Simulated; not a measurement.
Species: Ta4+. Configuration: [Kr] 4d10 4f14 5s2 5p5.75 5d1 5f0.25 (fractional occupations, a model configuration). All-electron calculation, Dirac Kohn-Sham, Wu-Cohen GGA, spin-unpolarised, spherical densities, finite nucleus; open shells are shared between the two j in proportion to 2j + 1; Fermi nuclear charge, rms radius 5.3507 fm. Program: a radial shooting solver on a logarithmic mesh with Libxc functionals.

Unscreened Slater integrals over Kohn-Sham orbitals (hartree). Large and small components are both included. Empty in this configuration: 6s1/2.

| integral | value |
|---|---|
| F0(5f7/2,5f7/2) | 0.25680 |
| F2(5f7/2,5f7/2) | 0.13688 |
| F4(5f7/2,5f7/2) | 0.090394 |
| F6(5f7/2,5f7/2) | 0.066516 |
| F0(5f7/2,5f5/2) | 0.25742 |
| F2(5f7/2,5f5/2) | 0.13715 |
| F4(5f7/2,5f5/2) | 0.090536 |
| G2(5f7/2,5f5/2) | 0.13714 |
| G4(5f7/2,5f5/2) | 0.090527 |
| G6(5f7/2,5f5/2) | 0.066602 |
| F0(5f7/2,5d5/2) | 0.31606 |
| F2(5f7/2,5d5/2) | 0.11302 |
| F4(5f7/2,5d5/2) | 0.062285 |
| G1(5f7/2,5d5/2) | 0.098630 |
| G3(5f7/2,5d5/2) | 0.060247 |
| G5(5f7/2,5d5/2) | 0.042535 |
| F0(5f7/2,5d3/2) | 0.31690 |
| F2(5f7/2,5d3/2) | 0.11061 |
| G3(5f7/2,5d3/2) | 0.057388 |
| G5(5f7/2,5d3/2) | 0.040542 |
| F0(5f7/2,6s1/2) | 0.29359 |
| G3(5f7/2,6s1/2) | 0.10596 |
| F0(5f5/2,5f5/2) | 0.25804 |
| F2(5f5/2,5f5/2) | 0.13743 |
| F4(5f5/2,5f5/2) | 0.090688 |
| F0(5f5/2,5d5/2) | 0.31750 |
| F2(5f5/2,5d5/2) | 0.11442 |
| F4(5f5/2,5d5/2) | 0.063317 |
| G1(5f5/2,5d5/2) | 0.10113 |
| G3(5f5/2,5d5/2) | 0.061673 |
| G5(5f5/2,5d5/2) | 0.043505 |
| F0(5f5/2,5d3/2) | 0.31835 |
| F2(5f5/2,5d3/2) | 0.11200 |
| G1(5f5/2,5d3/2) | 0.096341 |
| G3(5f5/2,5d3/2) | 0.058819 |
| F0(5f5/2,6s1/2) | 0.29462 |
| G3(5f5/2,6s1/2) | 0.10679 |
| F0(5d5/2,5d5/2) | 0.52368 |
| F2(5d5/2,5d5/2) | 0.27788 |
| F4(5d5/2,5d5/2) | 0.18541 |
| F0(5d5/2,5d3/2) | 0.52929 |
| F2(5d5/2,5d3/2) | 0.28060 |
| G2(5d5/2,5d3/2) | 0.28037 |
| G4(5d5/2,5d3/2) | 0.18705 |
| F0(5d5/2,6s1/2) | 0.40852 |
| G2(5d5/2,6s1/2) | 0.10986 |
| F0(5d3/2,5d3/2) | 0.53512 |
| F2(5d3/2,5d3/2) | 0.28369 |
| F0(5d3/2,6s1/2) | 0.41067 |
| G2(5d3/2,6s1/2) | 0.10446 |
| F0(6s1/2,6s1/2) | 0.35796 |

Timing: the calculation behind this took 0.21 s on one thread (processor not recorded).
